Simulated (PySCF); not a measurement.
## 19F shieldings along a series

GIAO PBE0/pcSseg-1 on GFN2-xTB geometries (PySCF 2.14, gas phase, non-relativistic):

```tsv
SMILES	IAO charge (e) of F	σ(F) (ppm)
C[C@@H](F)CCC([SiH3])[SiH3]	-0.341	380.4
C[C@@H](F)CC[C@@H]([SiH3])[SiH2]Cl	-0.340	365.9
CO[C@@H](F)CCC([SiH3])[SiH3]	-0.349	333.2
C[C@H](F)CC[C@@H](C)[SiH3]	-0.341	382.4
C[C@@H](F)/C=C\C([SiH3])[SiH3]	-0.336	380.5
C[C@H](F)CCNC([SiH3])[SiH3]	-0.342	390.1
C[C@H](F)CCC[SiH3]	-0.341	380.8
FCCCC([SiH3])[SiH3]	-0.333	424.1
C[C@H](F)CC[SiH]([SiH3])[SiH3]	-0.341	382.2
```

Q: Fit σ(F) as a line in the IAO charge of F. How well does it hold?

A: σ = 1958.3 + 4636.1 x, with x in e; correlation +0.86, rms deviation 11.4 ppm, largest 20.1 ppm at `C[C@@H](F)/C=C\C([SiH3])[SiH3]`. A charge says how many electrons sit at the atom, not how easily they circulate, so such a line holds only within like compounds.

Q: A further member, `F[C@H]([SiH3])CCC([SiH3])[SiH3]`, has x = -0.336. What does the line predict, and what does the calculation give?

A: The line gives 400.6 ppm; the calculation 423.1 ppm, a difference of 22.5 ppm, outside the usual scatter of the fit.

Time and hardware: 10 timed runs behind this (PBE0/pcSseg-1 NMR shielding; inputs of 20 to 25 atoms) needed 63 s to 2.4 min of wall time each (median 1.9 min), on one thread of Arm Neoverse N1 or Intel Xeon at 2.5 GHz. The hosts were shared with other jobs, which can slow a run.
